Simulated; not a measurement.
Dy2+, 64 electrons, occupied as [Xe] 4f10 (the NIST ground configuration).

Calculated with a radial shooting solver on a logarithmic mesh with Libxc functionals: scalar-relativistic Kohn-Sham, PBE, spin-unpolarised, spherical densities, point nucleus.

Energy parts (hartree):
part                       energy
total                 -12156.5972
kinetic                13116.7068
electron-nucleus      -29718.5313
Hartree                 4707.9322
exchange-correlation    -262.7048

Orbitals (lengths in bohr, moments of r in powers of bohr; <r^-3> diverges for s and p1/2; r(90%) holds 90 % of the orbital's charge):
1s: occ. 2; eigenvalue (hartree) -1972.590; <r> 0.02111; r(90%) 0.0382; <1/r> 74.58
2s: occ. 2; eigenvalue (hartree) -328.9073; <r> 0.08976; r(90%) 0.139; <1/r> 17.33
2p: occ. 6; eigenvalue (hartree) -291.8687; <r^-3> 12810; <r> 0.07945; r(90%) 0.129; <1/r> 16.09
3s: occ. 2; eigenvalue (hartree) -73.60730; <r> 0.2345; r(90%) 0.344; <1/r> 6.377
3p: occ. 6; eigenvalue (hartree) -62.23906; <r^-3> 2725; <r> 0.2334; r(90%) 0.349; <1/r> 5.976
3d: occ. 10; eigenvalue (hartree) -47.63134; <r^-3> 364.7; <r> 0.2121; r(90%) 0.330; <1/r> 5.668
4s: occ. 2; eigenvalue (hartree) -14.96911; <r> 0.5299; r(90%) 0.761; <1/r> 2.688
4p: occ. 6; eigenvalue (hartree) -11.22798; <r^-3> 610.0; <r> 0.5617; r(90%) 0.817; <1/r> 2.465
4d: occ. 10; eigenvalue (hartree) -6.13573; <r^-3> 68.29; <r> 0.6099; r(90%) 0.917; <1/r> 2.172
4f: occ. 10; eigenvalue (hartree) -0.62753; <r^-3> 9.007; <r> 0.8670; r(90%) 1.52; <1/r> 1.558
5s: occ. 2; eigenvalue (hartree) -2.31647; <r> 1.300; r(90%) 1.88; <1/r> 1.018
5p: occ. 6; eigenvalue (hartree) -1.44755; <r^-3> 77.05; <r> 1.535; r(90%) 2.26; <1/r> 0.8485

The highest occupied level is 4f at -17.076 eV. The density falls to 0.001 e/bohr^3 at r = 3.40 bohr. For comparison, the ionisation energy in NIST's Atomic Spectra Database is 22.89 eV (semi-empirical). In exact Kohn-Sham theory the highest level is minus the ionisation energy, but local and semilocal functionals leave it too shallow, through self-interaction and a potential that decays too fast; potentials with the right tail come closer. Summed over all electrons, <r^2> = 38.30 bohr^2, which gives a Langevin (diamagnetic) susceptibility term of -30.3 x 10^-6 cm^3/mol.

Beside tabulated values, note that spin-unpolarised runs miss the spin-polarisation part of the exchange energy of open shells.

Time and hardware: the run behind this took 0.16 s on one thread (processor not recorded).
